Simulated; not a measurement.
Species: CBrF₃, net charge 0, singlet state. SMILES: FC(Br)(F)F
Structure (B3LYP-D3(BJ)/def2-TZVP minimum search):
```xyz
5

F     -1.1956    -0.7173    -1.1179
C     -0.8186    -0.0586    -0.0267
F     -1.2666    -0.7099     1.0419
F     -1.3644     1.1531    -0.0488
Br     1.1243     0.0805     0.0367
```

Computed values are from the program. Correlated levels leave the core frozen unless marked. UHF or UKS for open shells. No spin-orbit coupling. The frozen core is the preceding noble-gas configuration, with the filled d and f shells of earlier blocks. Non-relativistic. CBS(X,Y): correlation extrapolated as X^-3; Hartree-Fock from the larger set (for Q and 5 zeta extrapolated as (X+1)exp(-9√X)).

```yaml
atomisation energy De: 1753.5 kJ/mol at CCSD(T)/CBS(cc-pVQZ,cc-pV5Z)
vertical ionisation energy (to the doublet): 12.09 eV at CCSD(T)/CBS(aug-cc-pVTZ,aug-cc-pVQZ)
vertical_triplet_singlet_gap: 5.73 eV at CCSD(T)/CBS(aug-cc-pVTZ,aug-cc-pVQZ)
total_energy: -2910.0997 Eh at CCSD(T)/CBS(cc-pVQZ,cc-pV5Z)
dipole_moment: 0.52 D at CCSD(T)/aug-cc-pVDZ
T1 diagnostic: 0.012 at CCSD/cc-pV5Z
measured enthalpy of formation, 298 K: "-652.2 kJ/mol (Active Thermochemical Tables 1.112 (ions: stationary electron), as tabulated in the package chemicals)"
measured_dipole_moment: 0.64 D (NIST CCCBDB, as tabulated in the package chemicals; older table, unchecked)
```
